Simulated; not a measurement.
Input (B3LYP/def2-TZVPD):

Input:
```yaml
crystal:
  periodic: [false, false, false]
  atoms:
    - {symbol: Fe, position_ang: [0.00000000, 0.00000000, 0.00000000]}
basis:
  gaussian:
    orbitals: def2-TZVPD
hamiltonian:
  xc: {name: B3LYP}
total_charge: -1
magnetization: {spin_polarized: true, initial_magnetization: 3}
scf: {lower_state_search: full}
```

Output:

```
Functional definition: B3LYP
integrals: 0.01 GiB planned
318 factors; integrals over basis functions are off by at most 8.2e-5 eV
mean field: 0.13 GiB planned
mean field evaluation 1: about -34175.5654 eV, gradient 1.8e2 eV
mean field evaluation 2: about -34176.2484 eV, gradient 1.8e2 eV
mean field evaluation 4: about -34290.3229 eV, gradient 2.0e2 eV
mean field evaluation 8: about -34385.2105 eV, gradient 2.6e1 eV
mean field evaluation 16: about -34387.4095 eV, gradient 1.9e-2 eV
mean field evaluation 32: about -34241.9141 eV, gradient 9.6e1 eV
mean field evaluation 64: about -34386.3074 eV, gradient 4.6e-6 eV
mean field evaluation 96: about -34386.4746 eV, gradient 2.9e0 eV
mean field evaluation 128: about -34386.7395 eV, gradient 5.1e0 eV
mean field evaluation 160: about -34386.1647 eV, gradient 4.6e0 eV
mean field evaluation 192: about -34196.7598 eV, gradient 9.2e1 eV
mean field evaluation 224: about -34387.4088 eV, gradient 2.0e-2 eV
mean field evaluation 256: about -34387.4095 eV, gradient 3.2e-2 eV
mean field evaluation 288: about -34387.4095 eV, gradient 3.6e-6 eV
mean field -34387.40952313 eV, -1263.7139913518 hartree, gradient 2.7e-5 eV, S^2 3.766014; 17 other end points of the search recorded, 0 dependent functions left out
reference -34387.40966573 eV, -1263.7139965922 hartree; 15, 12 occupied and 33, 36 virtual orbitals, 318 factors
Total energy: -34387.40966573 eV, -1263.7139965922 hartree
```
